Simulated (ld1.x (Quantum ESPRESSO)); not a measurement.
Th (Z = 90), TM: configuration errors across variants

```json
{"Element": "thorium", "Generator": "ld1.x (Quantum ESPRESSO) 7.5", "Type": "norm-conserving Troullier–Martins (Kleinman–Bylander form)", "Functional": "PBE", "Relativity": "scalar-relativistic", "Frozen core": "[Rn]", "Valence charge": "4", "Reference configuration": "5f0 6d2 7s2 7p0", "Partial waves": "7p (bound, empty): rc 3.45 bohr; 6d (bound): rc 3.15 bohr; 5f (bound, empty): rc 2.00 bohr; 7s (bound): rc 2.95 bohr", "Local potential": "the s channel", "Core correction": "none"}
```

All-electron excitation energies from the reference (eV): (1) 5f0 6d2 7s1 7p0 6.886; (2) 5f0 6d2 7s0 7p0 19.069; (3) 5f0 6d1 7s0 7p0 37.887; (4) 5f0 6d2 7s1 7p1 3.258; (5) 5f0 6d2.5 7s1.5 7p0 0.686; (6) 5f0 6d2 7s0 7p1 10.900; (7) 5f1 6d2 7s0 7p0 7.956.

2 further variants failed, have other tests or too few solved ones, and are left out.

A true bound ghost makes a file unfit for plane-wave use even where its test errors are small: the radial tests pick states by their node count and pass the ghost by.

Errors AE − PS in meV (a dash: test not solved or not reliable):

```csv
change,(1),(2),(3),(4),(5),(6),(7),bound ghosts
base,+0.4,+61,+162,+1.1,+4.1,+16,+1004,none
core correction a·sin(br)/r model core inside 1.88 bohr,-7.8,-64,-306,-5.4,-8.0,-18,-654,none
local potential all-electron potential smoothed inside 2.55 bohr (lloc = -1),+2.2,+71,+187,+1.1,+3.2,+4.6,+1012,"s, p"
wave 5f (bound): rc 2.00 bohr becomes 5f (bound): rc 2.32 bohr,+0.4,+61,+162,+1.1,+4.1,+16,+952,none
wave 6d (bound): rc 3.15 bohr becomes 6d (bound): rc 4.74 bohr,-0.7,+45,+170,-0.6,+6.4,+6.9,+1102,none
```

(1) Give the same row for: all radii scaled by about 1.25 (s 3.68, p 4.30, d 3.94, f 2.50 bohr).

Results:

(1) -3.4, +49, +182, -5.6, -0.6, -7.7, +1112; bound ghosts: none.

Time and hardware: 6 timed runs behind this needed 2.2 to 2.3 s of wall time each (median 2.3 s), on one thread (processor not recorded).
